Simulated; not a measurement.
Species: Rf IV. Configuration: [Rn] 5f14 7s1. Calculated with a radial shooting solver on a logarithmic mesh with Libxc functionals: scalar-relativistic Kohn-Sham, Wu-Cohen GGA, spin-polarised, spherical densities, finite nucleus; open shells are filled with parallel spins first (spin-orbit coupling, left out, can overturn this in heavy ions); Fermi nuclear charge, rms radius 5.95 fm (estimated from 0.836 A^(1/3) + 0.57 fm).

X-ray form factor f0, the Fourier transform of the density (f0(0) = 101):

sin(theta)/lambda (1/angstrom),f0 (electrons)
0.05,100.076
0.1,97.498
0.15,93.729
0.2,89.276
0.25,84.538
0.3,79.791
0.4,70.916
0.5,63.341
0.6,57.102
0.8,47.671
1,40.893
1.25,34.588
1.5,29.591
2,21.761

Run time: the calculation behind this took 0.41 s of wall time on one thread (processor not recorded).
